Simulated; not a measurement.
The numbers below are computed, except where a source is named.
These are the eigenvalues of the occupied orbitals of an atom or ion with whole-number occupations (eV). Code: a radial shooting solver on a logarithmic mesh with Libxc functionals. Model: scalar-relativistic Kohn-Sham, PBE, spin-unpolarised, spherical densities, finite nucleus; Fermi nuclear charge, rms radius of each element as measured or else 0.836 A^(1/3) + 0.57 fm.

1s: -135494.4
2s: -25975.82
2p: -21076.11
3s: -6695.286
3p: -5354.653
3d: -4300.691
4s: -1772.668
4p: -1335.758
4d: -934.4543
4f: -523.4588
5s: -409.5914
5p: -270.5070
5d: -134.7487
6s: -64.4652
6p: -32.4952
5f: -12.3788
7p: -6.0073

Which element is it, and in what charge state? The configuration may be excited.

Answer. Z = 98, californium, charge +1: Cf+ in [Rn] 5f10 7p1. The list shows which subshells hold electrons but not how many an open one holds; the 1s level, -4979.3 hartree, gives Z - s = 99.8 by -(Z - s)^2/2, which with screening and relativity narrows Z to a few neighbours, and the depths of the outer levels then fix element, charge and occupations together.

Timing: the run behind this took 0.21 s of wall time on one thread (processor not recorded).
